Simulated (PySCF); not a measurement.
A species of formula C4H13FSi4 has this rotational fingerprint, computed with PBE0/pcSseg-1 in PySCF (dipole) on a GFN2-xTB geometry, gas phase:

```
Rotational constants : A = 1240, B = 469.4, C = 401.2 MHz
Dipole components    : |μa| = 1.13 D, |μb| = 0.14 D, |μc| = 0.84 D
Inertial defect      : -224.32 u·Å²
κ                    : -0.84
```

Question: Which candidate fits, each taken in the one conformer that was computed?
A. `[CH2:1]=[CH:2][CH2:3][Si@@H:4]1[SiH2:5][Si@@H:6]([F:7])[Si@H:8]1[CH3:9]` with C1–C2–C3–Si4 100°, C2–C3–Si4–Si5 44°, C3–Si4–Si5–Si6 -106°, Si4–Si5–Si6–F7 -118°, Si5–Si6–Si8–C9 -108°, C3–Si4–Si8–Si6 107°
B. `[CH3:1]/[CH:2]=[CH:3]/[Si@@H:4]1[CH2:5][SiH2:6][SiH2:7][Si@H:8]1[F:9]` with C2–C3–Si4–C5 -131°, C3–Si4–C5–Si6 -75°, Si4–C5–Si6–Si7 -37°, C5–Si6–Si7–Si8 15°, Si6–Si7–Si8–F9 -108°
C. `[CH3:1][C:2]#[C:3][Si@@H:4]([CH2:5][SiH3:6])[Si@@H:7]([F:8])[SiH3:9]` with C3–Si4–C5–Si6 -170°, C3–Si4–Si7–F8 134°
D. `[CH2:1]=[CH:2]/[C:3](=[CH:4]/[F:5])[SiH2:6][SiH2:7][SiH2:8][SiH3:9]` with C1–C2–C3–C4 -164°, C2–C3–Si6–Si7 -95°, C3–Si6–Si7–Si8 -61°, Si6–Si7–Si8–Si9 -62°
E. `[F:1][CH2:2][Si:3]1([CH:4]2[CH2:5][CH2:6]2)[SiH2:7][SiH2:8][SiH2:9]1` with F1–C2–Si3–C4 69°, C2–Si3–C4–C5 115°
F. `[CH2:1]=[C:2]([CH3:3])[Si@@:4]1([F:5])[SiH2:6][SiH2:7][Si@@H:8]1[CH3:9]` with C1–C2–Si4–F5 -3°

Answer: D. It is C=C/C(=C/F)[SiH2][SiH2][SiH2][SiH3], an asymmetric top, point group C1. The candidates at the same level (rigid rotor, commonest isotopes):

| SMILES | A (MHz) | B (MHz) | C (MHz) | μa (D) | μb (D) | μc (D) | Δ (u·Å²) | point group | rotor |
| --- | --- | --- | --- | --- | --- | --- | --- | --- | --- |
| CC#C[Si@@H](C[SiH3])[Si@@H](F)[SiH3] | 804.0 | 477.2 | 369.2 | 2.49 | 0.23 | 2.04 | -318.81 | C1 | asymmetric top |
| C=CC[Si@@H]1[SiH2][Si@@H](F)[Si@H]1C | 1046 | 613.5 | 538.6 | 1.80 | 0.79 | 0.19 | -368.77 | C1 | asymmetric top |
| C=C/C(=C/F)[SiH2][SiH2][SiH2][SiH3] | 1240 | 469.4 | 401.2 | 1.13 | 0.14 | 0.84 | -224.32 | C1 | asymmetric top |
| C/C=C/[Si@@H]1C[SiH2][SiH2][Si@H]1F | 1045 | 520.2 | 426.3 | 2.07 | 1.05 | 0.58 | -269.84 | C1 | asymmetric top |
| FC[Si]1(C2CC2)[SiH2][SiH2][SiH2]1 | 912.1 | 642.6 | 531.2 | 0.18 | 1.31 | 0.76 | -389.05 | C1 | asymmetric top |
| C=C(C)[Si@@]1(F)[SiH2][SiH2][Si@@H]1C | 1044 | 620.7 | 536.1 | 0.06 | 0.01 | 1.34 | -355.54 | C1 | asymmetric top |

`C/C=C/[Si@@H]1C[SiH2][SiH2][Si@H]1F` has A 16 % too low; `C=CC[Si@@H]1[SiH2][Si@@H](F)[Si@H]1C` has C 34 % too high; `FC[Si]1(C2CC2)[SiH2][SiH2][SiH2]1` has B 37 % too high; `C=C(C)[Si@@]1(F)[SiH2][SiH2][Si@@H]1C` has C 34 % too high; `CC#C[Si@@H](C[SiH3])[Si@@H](F)[SiH3]` has A 35 % too low. No structure here is proved a minimum.

Run times: 6 timed runs behind this (PBE0/pcSseg-1 NMR shielding; inputs of 22 atoms) needed 78 s to 2.4 min of wall time each (median 1.7 min), on one thread of Arm Neoverse N1 or Arm Neoverse V2. The hosts were shared with other jobs, which can slow a run.
